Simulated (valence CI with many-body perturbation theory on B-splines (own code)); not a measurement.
## Forbidden lines of Ra LXXXI

Calculated by configuration interaction combined with many-body perturbation theory (CI+MBPT): six valence electrons over a frozen Dirac-Fock core [He], a basis of 9 s, 9 p, 8 d, 6 f, 3 g, 1 h functions for each j, with the one-electron correlation potential Σ1, the two-electron term Σ2, the three-electron term Σ3, Breit, model QED; selected CI, second order for the rest, scaled by the run's own slope (own B-spline code, finite nucleus).

No measured spectrum was set against this ion. As an estimate, large intervals hold to a few tenths of a per cent, small ones and those within an open d or f shell to about a per cent. Among the levels kept, up to 1900 cm⁻¹ of a level comes from second order outside the variational space, and about a tenth of that is noise between levels of different J, which matters for small intervals.

Lines 1 to 44 of 44 in falling wavelength, among levels below 1192.9 Ry, chosen from the decays that carry over 1 % of a level's rate. Wavelengths and rates use the calculated energies. Electric multipoles are in the length gauge with retardation, E1 and E2 with the static RPA response of the core. M1 uses the relativistic operator with retardation. Weak lines are less certain than strong ones. Lines between different terms over intervals too small for the method are left out, as are lines whose strength nearly cancels. The highest levels of a list are the least certain.

Levels are named by their leading jj configuration (3d3/2^4 stands for four electrons in 3d with j = 3/2), which in mixed levels can hold well under half, so a name can repeat and another be missing. Letters in brackets count levels of one name in rising energy.

```csv
λ vac (Å),Upper,Lower,Type,A (s⁻¹),Branch %
155.8,(2s^2 2p1/2^2 2p3/2^2) J=0,(2s^2 2p1/2^2 2p3/2^2) J=2,E2,1.52e+02,100.0
4.008,(2s^2 2p1/2 2p3/2^3) J=1,(2s^2 2p1/2^2 2p3/2^2) J=0,M1,8.78e+10,27.1
3.932,(2s^2 2p1/2 2p3/2^2 3p1/2) J=1 [a],(2s^2 2p1/2^2 2p3/2 3p1/2) J=2,M1,4.64e+10,1.9
3.932,(2s^2 2p1/2 2p3/2^2 3p1/2) J=1 [a],(2s^2 2p1/2^2 2p3/2 3p1/2) J=1,M1,2.31e+11,9.4
3.923,(2s^2 2p1/2 2p3/2^2 3p1/2) J=2 [a],(2s^2 2p1/2^2 2p3/2 3p1/2) J=2,M1,2.14e+11,5.2
3.907,(2s^2 2p1/2 2p3/2^3) J=1,(2s^2 2p1/2^2 2p3/2^2) J=2,M1,2.34e+11,72.1
3.885,(2s^2 2p1/2 2p3/2^3) J=2,(2s^2 2p1/2^2 2p3/2^2) J=2,M1,1.39e+11,96.7
3.885,(2s^2 2p1/2 2p3/2^3) J=2,(2s^2 2p1/2^2 2p3/2^2) J=2,E2,3.81e+09,2.6
3.855,(2s^2 2p3/2^4) J=0,(2s^2 2p1/2 2p3/2^3) J=2,E2,1.15e+10,1.1
3.834,(2s^2 2p3/2^4) J=0,(2s^2 2p1/2 2p3/2^3) J=1,M1,5.76e+11,57.4
3.819,(2s^2 2p1/2 2p3/2^2 3p1/2) J=1 [b],(2s^2 2p1/2^2 2p3/2 3p1/2) J=2,M1,1.22e+11,2.7
3.742,(2s^2 2p1/2 2p3/2^2 3p1/2) J=0,(2s^2 2p1/2^2 2p3/2 3p1/2) J=1,M1,1.49e+11,2.1
1.009,(2s^2 2p1/2^2 2p3/2 3p1/2) J=1,(2s^2 2p1/2^2 2p3/2^2) J=0,M1,1.11e+11,2.6
1.009,(2s^2 2p1/2^2 2p3/2 3p1/2) J=2,(2s^2 2p1/2^2 2p3/2^2) J=0,E2,1.45e+12,20.9
1.005,(2s^2 2p1/2 2p3/2^2 3p1/2) J=1 [a],(2s^2 2p1/2 2p3/2^3) J=2,E2,7.56e+11,30.9
1.005,(2s^2 2p1/2 2p3/2^2 3p1/2) J=1 [a],(2s^2 2p1/2 2p3/2^3) J=2,M1,5.71e+10,2.3
1.005,(2s^2 2p1/2 2p3/2^2 3p1/2) J=2 [a],(2s^2 2p1/2 2p3/2^3) J=2,M1,1.88e+11,4.6
1.005,(2s^2 2p1/2 2p3/2^2 3p1/2) J=2 [a],(2s^2 2p1/2 2p3/2^3) J=2,E2,4.94e+10,1.2
1.004,(2s^2 2p1/2 2p3/2^2 3p1/2) J=1 [a],(2s^2 2p1/2 2p3/2^3) J=1,E2,7.56e+11,30.9
1.004,(2s^2 2p1/2 2p3/2^2 3p1/2) J=1 [a],(2s^2 2p1/2 2p3/2^3) J=1,M1,2.88e+11,11.8
1.003,(2s^2 2p1/2 2p3/2^2 3p1/2) J=3,(2s^2 2p1/2 2p3/2^3) J=2,E2,4.47e+12,80.9
1.003,(2s^2 2p1/2 2p3/2^2 3p1/2) J=3,(2s^2 2p1/2 2p3/2^3) J=2,M1,5.77e+10,1.0
1.003,(2s^2 2p1/2 2p3/2^2 3p1/2) J=2 [a],(2s^2 2p1/2 2p3/2^3) J=1,E2,3.47e+12,83.8
1.002,(2s^2 2p1/2^2 2p3/2 3p1/2) J=1,(2s^2 2p1/2^2 2p3/2^2) J=2,E2,3.80e+12,88.6
1.002,(2s^2 2p1/2^2 2p3/2 3p1/2) J=1,(2s^2 2p1/2^2 2p3/2^2) J=2,M1,2.86e+11,6.7
1.002,(2s^2 2p1/2^2 2p3/2 3p1/2) J=2,(2s^2 2p1/2^2 2p3/2^2) J=2,E2,5.25e+12,75.8
1.002,(2s^2 2p1/2^2 2p3/2 3p1/2) J=2,(2s^2 2p1/2^2 2p3/2^2) J=2,M1,1.72e+11,2.5
1.002,(2s^2 2p1/2 2p3/2^2 3p1/2) J=3,(2s^2 2p1/2 2p3/2^3) J=1,E2,7.46e+11,13.5
0.9987,(2s^2 2p1/2 2p3/2^2 3p1/2) J=2 [b],(2s^2 2p1/2 2p3/2^3) J=2,E2,2.56e+12,36.2
0.9987,(2s^2 2p1/2 2p3/2^2 3p1/2) J=2 [b],(2s^2 2p1/2 2p3/2^3) J=2,M1,1.25e+11,1.8
0.9977,(2s^2 2p1/2 2p3/2^2 3p1/2) J=1 [b],(2s^2 2p1/2 2p3/2^3) J=2,E2,1.95e+12,42.8
0.9977,(2s^2 2p1/2 2p3/2^2 3p1/2) J=1 [b],(2s^2 2p1/2 2p3/2^3) J=2,M1,1.48e+11,3.3
0.9975,(2s 2p1/2^2 2p3/2^2 3p1/2) J=0,(2s 2p1/2^2 2p3/2^3) J=2,E2,3.88e+12,5.9
0.9973,(2s^2 2p1/2 2p3/2^2 3p1/2) J=2 [b],(2s^2 2p1/2 2p3/2^3) J=1,E2,6.37e+11,9.0
0.9973,(2s^2 2p1/2 2p3/2^2 3p1/2) J=2 [b],(2s^2 2p1/2 2p3/2^3) J=1,M1,8.19e+10,1.2
0.9963,(2s^2 2p1/2 2p3/2^2 3p1/2) J=1 [b],(2s^2 2p1/2 2p3/2^3) J=1,E2,1.95e+12,42.9
0.9924,(2s^2 2p1/2 2p3/2^2 3p1/2) J=0,(2s^2 2p1/2 2p3/2^3) J=2,E2,3.89e+12,55.8
0.9910,(2s^2 2p1/2 2p3/2^2 3p1/2) J=0,(2s^2 2p1/2 2p3/2^3) J=1,M1,1.72e+11,2.5
0.9363,(2s^2 2p1/2^2 2p3/2 3p3/2) J=2,(2s^2 2p1/2^2 2p3/2^2) J=0,E2,1.54e+12,13.6
0.9334,(2s^2 2p1/2^2 2p3/2 3p3/2) J=3,(2s^2 2p1/2^2 2p3/2^2) J=2,E2,3.04e+12,25.6
0.9333,(2s^2 2p1/2^2 2p3/2 3p3/2) J=1,(2s^2 2p1/2^2 2p3/2^2) J=2,E2,3.06e+12,25.9
0.9283,(2s^2 2p1/2^2 2p3/2 3p3/2) J=0,(2s^2 2p1/2^2 2p3/2^2) J=2,E2,7.78e+12,41.4
0.9084,(2s^2 2p1/2^2 2p3/2 3d5/2) J=4,(2s^2 2p1/2^2 2p3/2^2) J=2,M2,2.93e+11,47.3
0.9084,(2s^2 2p1/2^2 2p3/2 3d5/2) J=4,(2s^2 2p1/2^2 2p3/2^2) J=2,E3,2.22e+10,3.6
```

The calculation behind this took 4.8 min on one thread of Intel Xeon at 2.3 GHz. The host was shared with other jobs, which can slow a run.
